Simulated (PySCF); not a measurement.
H₂F₄Ga₂, singlet, at the geometry of the source list; PySCF with B3LYP/3-21G.

The PySCF input:
```python
from pyscf import gto, scf, dft

mol = gto.M(
    atom='''
Ga    1.265100    0.000000    0.000000
Ga   -1.265100    0.000000   -0.000000
H    -0.000000    1.332700   -0.000000
F     2.082900   -0.000000    1.527400
F     2.082900   -0.000000   -1.527400
H    -0.000000   -1.332700   -0.000000
F    -2.082900   -0.000000    1.527400
F    -2.082900   -0.000000   -1.527400
''',
    basis='3-21g',
    charge=0,
    spin=0,
    verbose=4,
)

mf = dft.RKS(mol)
mf.xc = 'b3lyp'
mf.init_guess = '1e'
mf = mf.newton()
mf.kernel()
mf.analyze()
```

Task: What does PySCF print? Leave out banner, timings and long lists.

Result: 
```
PySCF version 2.14.0

[INPUT] verbose = 4
[INPUT] num. atoms = 8
[INPUT] num. electrons = 100
[INPUT] charge = 0
[INPUT] spin (= nelec alpha-beta = 2S) = 0
[INPUT] symmetry False subgroup None
[INPUT] Mole.unit = angstrom
[INPUT] Symbol           X                Y                Z      unit          X                Y                Z       unit  Magmom
[...]
nuclear repulsion = 816.584067620146
number of shells = 44
number of NR pGTOs = 174
number of NR cGTOs = 84
basis = 3-21g
ecp = {}

******** <class 'pyscf.soscf.newton_ah.SecondOrderRKS'> ********
method = SecondOrderRKS
initial guess = 1e
damping factor = 0
level_shift factor = 0
DIIS = <class 'pyscf.scf.diis.CDIIS'>
diis_start_cycle = 1
diis_space = 8
diis_damp = 0
SCF conv_tol = 1e-09
SCF conv_tol_grad = None
SCF max_cycles = 50
direct_scf = True
direct_scf_tol = 1e-13
XC library pyscf.dft.libxc version 7.1.2
    S. Lehtola, C. Steigemann, M. J. T. Oliveira, and M. A. L. Marques,  SoftwareX 7, 1–5 (2018)
XC functionals = b3lyp
    P. J. Stephens, F. J. Devlin, C. F. Chabalowski, and M. J. Frisch,  J. Phys. Chem. 98, 11623 (1994)
radial grids:
    Treutler-Ahlrichs [JCP 102, 346 (1995); DOI:10.1063/1.469408] (M4) radial grids

becke partition: Becke, JCP 88, 2547 (1988); DOI:10.1063/1.454033
pruning grids: <function nwchem_prune>
grids dens level: 3
symmetrized grids: False
atomic radii adjust function: <function treutler_atomic_radii_adjust>
small_rho_cutoff = 0
******** <class 'pyscf.dft.rks.RKS'> Newton solver flags ********
SCF tol = 1e-09
conv_tol_grad = None
max. SCF cycles = 50
direct_scf = True
direct_scf_tol = 1e-13
max_cycle_inner = 12
max_stepsize = 0.05
ah_start_tol = 1e+09
ah_level_shift = 0
ah_conv_tol = 1e-12
ah_lindep = 1e-14
ah_start_cycle = 1
ah_max_cycle = 40
ah_grad_trust_region = 2.5
kf_interval = 4
kf_trust_region = 5
canonicalization = True
Set conv_tol_grad to 3.16228e-05
Initial guess from hcore.
[...]
tot grids = 118472
[...]
Initial guess E= -4126.07496925143  |g|= 11.5229
macro= 0  E= -4152.30253693506  delta_E= -26.2276  |g|= 15.4247  3 KF 15 JK
macro= 1  E= -4193.96954618129  delta_E= -41.667  |g|= 15.1331  3 KF 15 JK
macro= 2  E= -4213.40589128276  delta_E= -19.4363  |g|= 9.33904  3 KF 15 JK
macro= 3  E= -4223.25580413688  delta_E= -9.84991  |g|= 4.19104  3 KF 15 JK
macro= 4  E= -4225.94795321223  delta_E= -2.69215  |g|= 2.99455  2 KF 14 JK
macro= 5  E= -4227.90460019272  delta_E= -1.95665  |g|= 0.763451  3 KF 15 JK
macro= 6  E= -4228.11484060868  delta_E= -0.21024  |g|= 0.0578615  4 KF 23 JK
macro= 7  E= -4228.11516855469  delta_E= -0.000327946  |g|= 0.00124745  3 KF 19 JK
macro= 8  E= -4228.11516732927  delta_E= 1.22541e-06  |g|= 1.56345e-05  4 KF 33 JK
macro= 9  E= -4228.11516733  delta_E= -7.31234e-10  |g|= 1.56345e-05  1 KF 6 JK
Canonicalize SCF orbitals
macro X = 10  E=-4228.11516733  |g|= 1.56345e-05  total 30 KF 181 JK

WARN: HOMO -0.061574522255552384 > LUMO -0.48950747142003337 was found in the canonicalized orbitals.

converged SCF energy = -4228.11516733
**** SCF Summaries ****
Total Energy =                       -4228.115167330002805
Nuclear Repulsion Energy =             816.584067620146243
One-electron Energy =                -7528.874927767820736
Two-electron Energy =                 2484.175692817672370
Two-electron Coulomb Energy =         2676.229939306614597
DFT Exchange-Correlation Energy =     -192.054246488942084
HOMO-LUMO gap [eV] =                     0.646085310792712
**** MO energy ****
[...]
 ** Mulliken pop on meta-lowdin orthogonal AOs  **
 ** Mulliken pop  **
 ** Mulliken atomic charges  **
charge of    0Ga =     -0.37592
charge of    1Ga =     -0.37592
charge of    2H =     -0.03374
charge of    3F =      0.20483
charge of    4F =      0.20484
charge of    5H =     -0.03377
charge of    6F =      0.20482
charge of    7F =      0.20486
Dipole moment(X, Y, Z, Debye): -0.00001, -0.00069,  0.00032
```
